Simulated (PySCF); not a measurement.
**SiGeH4O2F2**

SiGeH4O2F2 is a small molecule, neutral, singlet. The structure, one conformer, was relaxed in the gas phase by PBE0-D3(BJ)/def2-SVP. No frequency run checks that it is a minimum.

SMILES: [OH][Ge]([F])([F])[O][SiH3]

```
atom   x (Å)   y (Å)   z (Å)
 Ge1  -0.594  -1.020  -0.369
  O2  -0.221   0.653  -0.228
 Si3   0.643   1.638   0.818
  O4  -1.372  -1.292  -1.894
  F5   0.827  -1.975  -0.213
  F6  -1.583  -1.532   0.939
  H7   0.423   3.038   0.368
  H8   0.145   1.458   2.212
  H9   2.093   1.296   0.756
 H10  -1.596  -2.218  -2.044
```

Shieldings: GIAO PBE0/pcSseg-2. Shifts are against computed references at the same level: H TMS (σ 31.24 ppm), Si TMS (σ 341.3 ppm). Core levels by delta-SCF with SCAN, pcX-2 on the ionised atom and pcseg-1 elsewhere, spin-free X2C (2p3/2 is the spin-free 2p value less a third of a first-order spin-orbit splitting); from the vacuum level, for chosen atoms.

(1) Give the shieldings and core levels atom by atom.

(2) Which of O2, O4 holds its core electrons tightest, and by how much against the loosest?

(3) By CAM-B3LYP/def2-SVPD (TDDFT singlets, Tamm-Dancoff triplets, ionisation by delta-SCF), where does absorption start, and what does vertical ionisation take?

## Answers

(1) 
| atoms | bonded to | σ (ppm) | δ (ppm) | core level (eV) |
| --- | --- | --- | --- | --- |
| Ge1 | 2 F + 2 O | 1428.3 | - | - |
| O2 | 1 Ge + 1 Si | 296.1 | - | 1s 538.73 |
| Si3 | 1 O + 3 H | 371.0 | -29.7 | 2p3/2 108.07 |
| O4 | 1 Ge + 1 H | 290.8 | - | 1s 539.64 |
| F5 | 1 Ge | 338.9 | - | 1s 692.33 |
| F6 | 1 Ge | 339.2 | - | 1s 692.32 |
| H7 H8 H9 | 1 Si | 26.03 | 5.22 | - |
| H10 | 1 O | 29.50 | 1.74 | - |

Values are those of this one static structure, with the three H of a rotating XH3 group averaged; atoms that internal rotation interchanges would show their mean in an NMR spectrum.

(2) O4 (bonded to 1 Ge + 1 H), by 0.91 eV over O2 (bonded to 1 Ge + 1 Si).

(3) The first singlet with intensity lies at 7.49 eV (f 0.004); what lies below it is dark. The lowest singlet lies at 7.19 eV (f 0.000), the strongest of the first 6 at 8.89 eV (f 0.064), the lowest triplet at 6.81 eV; vertical ionisation takes 11.87 eV.

Shieldings and excitations lack spin-orbit coupling, which matters at and next to atoms heavier than Zn.

The 3 runs behind this took 5.2 min in all, one thread each of Arm Neoverse V1 on a shared host, launched as `OMP_NUM_THREADS=1 python cluster_run.py task.json out`.
